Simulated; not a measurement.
Reaction (formal exchange of groups at a C–Al bond): `C[O][AlH][CH2]Cl` + `C#CC` → `C#CCCCl` + `C[O][AlH2]`

Computed with an electronic-structure code on PBE0-D4/def2-TZVP structures; ΔE is electronic, products minus reactants. CCSD(T)/CBS adds triple-zeta CCSD(T) − MP2 to the extrapolated MP2 energy (def2 sets, frozen cores). This one scheme is used for every species. Functionals use def2-TZVPP. B3LYP here is the variant with VWN-RPA as its local correlation; programs differ in this. One conformer a species, not always the lowest. Close contacts that the SMILES don't draw, and that count in the energies: Cl···Al 2.55 Å in `C[O][AlH][CH2]Cl`.

`C[O][AlH][CH2]Cl`:

```xyz
11

C     1.406    0.724    1.128
O     1.340    0.279   -0.192
Al    0.150   -0.408   -1.168
C    -1.589   -0.857   -0.394
Cl   -2.085    0.814   -1.001
H     0.540    0.412    1.726
H     2.306    0.331    1.612
H     1.458    1.818    1.161
H     0.487   -0.699   -2.674
H    -2.258   -1.564   -0.878
H    -1.754   -0.849    0.681
```

`C#CC`:

```xyz
7

C     1.420    0.084   -0.931
C     0.418    0.025   -0.274
C    -0.793   -0.047    0.520
H     2.309    0.137   -1.513
H    -1.537   -0.686    0.038
H    -0.585   -0.457    1.510
H    -1.233    0.945    0.649
```

`C#CCCCl`:

```xyz
10

C     1.799    0.126    1.488
C     0.995    0.338    0.623
C     0.000    0.555   -0.414
C    -1.004   -0.587   -0.445
Cl   -2.221   -0.317   -1.716
H     2.518   -0.050    2.252
H    -0.525    1.498   -0.237
H     0.487    0.640   -1.389
H    -0.514   -1.534   -0.661
H    -1.535   -0.669    0.501
```

`C[O][AlH2]`:

Cartesian coordinates in Å:
```
C 0.237 -1.190 -0.346
O -0.293 -0.231 0.521
Al -0.345 1.454 0.518
H 0.968 -1.811 0.182
H 0.736 -0.742 -1.215
H -0.558 -1.847 -0.712
H 0.327 2.234 -0.688
H -1.072 2.133 1.741
```

| level | ΔE (kcal/mol) |
| --- | --- |
| B3LYP-D4 | 9.8 |
| PBE0 | 9.7 |
| MP2/def2-QZVPP | 8.8 |
| CCSD/CBS(def2) | 8.9 |

**Question.** What does CCSD(T)/CBS give? (Estimate.)

**Answer.** The calculation gave: +9.3 kcal/mol. The listed levels differ from it by 0.5, 0.4, -0.5, -0.4 kcal/mol.

Largest T1 diagnostic among the species: 0.012.

In def2-TZVPP, CCSD(T) changes the Hartree–Fock value by +2.0 kcal/mol (the triples alone add +0.4 kcal/mol) and MP2 changes it by +1.7 kcal/mol.

CCSD(T)/CBS has its own doubt, a few kJ/mol and more with outer-core shells, so smaller differences from it don't rank the levels.

Wall-clock times of runs on species here (7 to 11 atoms): PBE0-D4/def2-TZVPP single point (4 runs), 0.75 to 3.2 s each; B3LYP-D4/def2-TZVPP single point (4 runs), 0.95 to 4.9 s each; PBE0-D4/def2-TZVP relaxation (4 runs), 4.9 to 43 s each; MP2/def2-QZVPP single point (3 runs), 4.7 to 22 s each; PBE0-D4/def2-TZVP vibrational analysis (2 runs), 21 to 27 s each; CCSD(T)/def2-TZVPP single point (4 runs), 7 s to 2.5 min each. They ran on 4 threads of Arm Neoverse V1 or Arm Neoverse V2. The hosts were shared, so the times are rough. The program was a development build.
